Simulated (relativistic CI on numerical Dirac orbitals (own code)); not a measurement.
**Sensitivity of the levels of Po²⁷⁺ to α**

Computed by Dirac-Coulomb-Breit CI, KLI orbitals optimised for each configuration, derivatives by finite differences, unscaled Slater integrals, QED left out (own radial code, finite nucleus).

Configuration list (outside the closed core [Ar] 3d10): 4s2 4p6 4d10 4f11, 4s2 4p6 4d10 4f10 5s, 4s2 4p6 4d10 4f9 5s2, 4s2 4p6 4d9 4f12, 4s2 4p6 4d8 4f13, 4s2 4p5 4d10 4f12, 4s 4p6 4d10 4f12, 4s2 4p4 4d10 4f13. Levels of other configurations are missing.

With x = (α/α₀)² − 1 an excitation energy changes as ω = ω₀ + qx; K = 2q/ω₀ is the relative enhancement. Terms are leading LS components, so labels can repeat.

Lowest level 4s2 4p6 4d10 4f11 4I°_15/2.

```tsv
Level	ω₀ (cm⁻¹)	q (cm⁻¹)
4s2 4p6 4d10 4f11 2G°_9/2	30305.1	-3283
4s2 4p6 4d10 4f11 2H°_11/2	36929.2	5115
4s2 4p6 4d10 4f11 4I°_13/2	44598.9	45040
4s2 4p6 4d10 4f11 2P°_3/2	46487.0	-1683
4s2 4p6 4d10 4f11 4I°_9/2	69665.2	47420
4s2 4p6 4d10 4f11 2D°_5/2	73393.5	13130
4s2 4p6 4d10 4f11 4G°_11/2	77611.3	47990
4s2 4p6 4d10 4f11 4F°_7/2	79964.3	41390
4s2 4p6 4d10 4f11 4S°_3/2	84552.4	44970
4s2 4p6 4d10 4f11 2G°_7/2	89869.9	19030
4s2 4p6 4d10 4f11 2K°_15/2	92041.0	38900
4s2 4p6 4d10 4f11 4G°_9/2	96627.2	48000
4s2 4p6 4d10 4f11 2H°_11/2	108486.6	78350
4s2 4p6 4d10 4f11 2D°_5/2	109390.1	32330
4s2 4p6 4d10 4f11 2P°_1/2	109806.9	45260
4s2 4p6 4d10 4f11 2K°_13/2	115438.0	47420
4s2 4p6 4d10 4f11 4I°_9/2	119520.4	88740
4s2 4p6 4d10 4f11 4F°_3/2	120311.4	57460
4s2 4p6 4d10 4f11 4G°_5/2	123997.4	52880
4s2 4p6 4d10 4f11 4D°_7/2	126598.0	44240
4s2 4p6 4d10 4f11 2I°_11/2	127383.0	40220
4s2 4p6 4d10 4f11 2L°_17/2	131795.6	39830
4s2 4p6 4d10 4f11 4G°_7/2	142401.8	86840
```

At this charge energies of transitions that change n are usually good to better than 1 %, and those within a shell (Δn = 0) to a few per cent. Terms inside the open d or f shell come out too wide with unscaled integrals, by 10 to 20 % near the neutral atom and by less at high charge.

(1) Which transition from the lowest level has the largest |K|?

## Answers

(1) 4s2 4p6 4d10 4f11 4I°_13/2 at 44598.9 cm⁻¹, K = 2.02.
